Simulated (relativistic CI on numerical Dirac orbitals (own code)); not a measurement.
## Line list: Electric-dipole lines, Lv LXXXVIII

These numbers are calculated, not measured: Dirac-Coulomb-Breit CI, separate exchange-only KLI orbitals for each configuration, model QED, unscaled Slater integrals (own radial code, finite nucleus).

Configurations in the expansion (outside the closed core [Ar]): 3d10.4s, 3d10.4p, 3d10.4d, 3d10.4f, 3d10.5s, 3d10.5p, 3d9.4s2, 3d10.5d, 3d10.5f, 3d9.4p2, 3d8.4s.4p2, 3d10.5g, 3d9.4s.4p, 3d9.4p.4d, 3d10.6s, 3d8.4s.4d2, 3d9.4p.4f, 3d10.6p, 3d8.4s.4f2, 3d10.6d, 3d9.4d2, 3d10.6f, 3d9.4s.4d, 3d9.4d.4f, 3d10.7s, 3d9.4s.4f, 3d9.4f2, 3d10.8s, 3d8.4s2.4p, 3d8.4s2.4d, 3d9.4s.5s, 3d8.4s2.4f, 3d9.4s.5p, 3d8.4s.4p.4d, 3d9.4s.5d, 3d8.4s.4p.4f. Levels of other configurations are missing.

```tsv
λ vac (Å)	Lower	Upper	A (s⁻¹)	log gf	S velocity/length
1.7822	3d10.4p 2P°_1/2 [2]	3d9.4p.4f 2P_1/2 [211]	2.17e+15	0.31	0.96
1.7824	3d10.4s 2S_1/2 [1]	3d9.4s.4f 2P°_3/2 [188]	2.72e+15	0.71	1.00
1.7828	3d10.4s 2S_1/2 [1]	3d9.4s.4f 2P°_1/2 [187]	2.83e+15	0.43	1.00
1.7844	3d10.4p 2P°_1/2 [2]	3d9.4p.4f 2D_3/2 [209]	2.87e+15	0.74	0.97
1.9118	3d10.4p 2P°_3/2 [3]	3d9.4p.4f 2S_1/2 [348]	2.61e+15	0.46	0.96
1.9127	3d10.4s 2S_1/2 [1]	3d9.4s.4f 2P°_1/2 [133]	2.54e+15	0.44	1.00
1.9133	3d10.4p 2P°_3/2 [3]	3d9.4p.4f 2D_5/2 [347]	2.61e+15	0.93	0.96
1.9134	3d10.4p 2P°_3/2 [3]	3d9.4p.4f 2P_3/2 [345]	2.53e+15	0.74	0.97
1.9136	3d10.4s 2S_1/2 [1]	3d9.4s.4f 2P°_3/2 [132]	2.60e+15	0.76	1.00
1.9147	3d10.4p 2P°_1/2 [2]	3d9.4p.4f 2D_3/2 [172]	2.63e+15	0.76	0.97
1.9151	3d10.4p 2P°_1/2 [2]	3d9.4p.4f 2P_1/2 [171]	2.64e+15	0.46	0.97
3.9259	3d10.4p 2P°_3/2 [3]	3d10.5d 2D_5/2 [18]	7.69e+13	0.03	1.01
4.1427	3d10.4d 2D_3/2 [4]	3d10.5f 2F°_5/2 [20]	1.46e+14	0.35	0.99
4.3954	3d10.4d 2D_5/2 [5]	3d10.5f 2F°_7/2 [21]	1.58e+14	0.56	0.99
4.7791	3d10.4f 2F°_5/2 [6]	3d10.5g 2G_7/2 [22]	2.67e+14	0.86	0.97
4.8737	3d10.4f 2F°_7/2 [7]	3d10.5g 2G_9/2 [23]	2.71e+14	0.98	0.97
5.5772	3d10.4p 2P°_3/2 [3]	3d10.5s 2S_1/2 [8]	1.15e+14	0.03	1.00
8.0822	3d9.4s.4p 4D°_5/2 [11]	3d9.4s.4d 4D_5/2 [49]	3.27e+13	0.28	0.96
8.0996	3d9.4s.4p 4D°_5/2 [11]	3d9.4s.4d 2G_7/2 [48]	2.58e+13	0.31	0.96
8.1012	3d9.4s.4p 2F°_7/2 [12]	3d9.4s.4d 2F_7/2 [53]	2.44e+13	0.28	0.96
8.1043	3d9.4s.4p 2F°_5/2 [13]	3d9.4s.4d 2F_5/2 [55]	3.36e+13	0.30	0.96
8.1060	3d9.4p2 2D_5/2 [17]	3d9.4p.4d 2D°_5/2 [76]	6.32e+13	0.57	1.02
8.1124	3d9.4s.4p 2F°_5/2 [13]	3d9.4s.4d 2F_7/2 [53]	3.68e+13	0.46	0.96
8.1365	3d9.4p2 2D_5/2 [17]	3d9.4p.4d 2F°_7/2 [75]	6.17e+13	0.69	1.03
8.1367	3d9.4s.4p 2F°_5/2 [25]	3d9.4s.4d 2G_7/2 [118]	6.26e+13	0.70	0.96
8.1391	3d9.4p2 2D_3/2 [28]	3d9.4p.4d 2F°_5/2 [159]	6.27e+13	0.57	1.03
8.1426	3d9.4p2 2D_5/2 [17]	3d9.4p.4d 2P°_3/2 [74]	6.16e+13	0.39	1.03
8.1450	3d9.4s.4p 2F°_7/2 [12]	3d9.4s.4d 2G_9/2 [50]	6.27e+13	0.79	0.96
8.1818	3d10.4p 2P°_1/2 [2]	3d10.4d 2D_3/2 [4]	4.54e+13	0.26	1.02
8.2328	3d10.5d 2D_5/2 [18]	3d10.6f 2F°_7/2 [80]	3.93e+13	0.50	1.00
8.5145	3d9.4s.4p 4F°_9/2 [30]	3d9.4p2 4F_9/2 [191]	3.34e+13	0.56	0.96
8.5620	3d9.4s2 2D_5/2 [10]	3d9.4s.4p 2D°_5/2 [38]	5.40e+13	0.55	1.01
8.5668	3d9.4s2 2D_3/2 [19]	3d9.4s.4p 2D°_3/2 [85]	5.51e+13	0.38	1.01
8.5701	3d9.4s.4p 4D°_5/2 [11]	3d9.4p2 4D_7/2 [39]	2.91e+13	0.41	0.95
8.5842	3d9.4s2 2D_5/2 [10]	3d9.4s.4p 2P°_3/2 [37]	5.52e+13	0.39	1.01
8.5894	3d9.4s2 2D_3/2 [19]	3d9.4s.4p 2F°_5/2 [84]	5.42e+13	0.56	0.99
8.5961	3d9.4s2 2D_5/2 [10]	3d9.4s.4p 2F°_7/2 [36]	5.47e+13	0.69	0.99
8.6421	3d9.4s.4d 2G_9/2 [50]	3d9.4p.4d 2H°_11/2 [225]	5.78e+13	0.89	1.02
8.6486	3d9.4s.4p 2F°_7/2 [12]	3d9.4p2 2G_9/2 [40]	2.38e+13	0.43	0.96
8.6580	3d10.4s 2S_1/2 [1]	3d10.4p 2P°_3/2 [3]	4.01e+13	0.26	0.99
8.7120	3d9.4s.4d 4G_11/2 [61]	3d9.4p.4d 4H°_13/2 [235]	4.09e+13	0.81	1.01
8.7192	3d9.4s.4p 2F°_7/2 [36]	3d9.4p2 4F_9/2 [191]	4.24e+13	0.68	0.95
17.089	3d10.5p 2P°_1/2 [9]	3d10.5d 2D_3/2 [16]	1.44e+13	0.40	1.01
18.115	3d10.5s 2S_1/2 [8]	3d10.5p 2P°_3/2 [15]	1.19e+13	0.37	1.01
24.278	3d10.4p 2P°_3/2 [3]	3d10.4d 2D_5/2 [5]	2.56e+12	0.13	1.03
```

Terms are leading LS components. Brackets give the number of a level in order of energy, since labels repeat. The list gives strong lines, with weight on those to low levels, among the lowest 400 of 4281 levels, so that lines to higher ones, which can be the strongest, are missing. Levels whose partners in the same complex of configurations lie outside the list can be far off, and so can their lines. Rates are taken at the computed energies, electric ones in the length gauge. A velocity-to-length ratio far from 1 marks an uncertain rate.

At this charge energies of transitions that change n are usually good to better than 1 %, and those within a shell (Δn = 0) to a few per cent.

LS names give the leading component of a level, which can be under half, so a name can repeat, a term be missing and a line seem to break the LS rules.

The calculation behind this needed 7.5 s of wall time on one thread (processor not recorded).
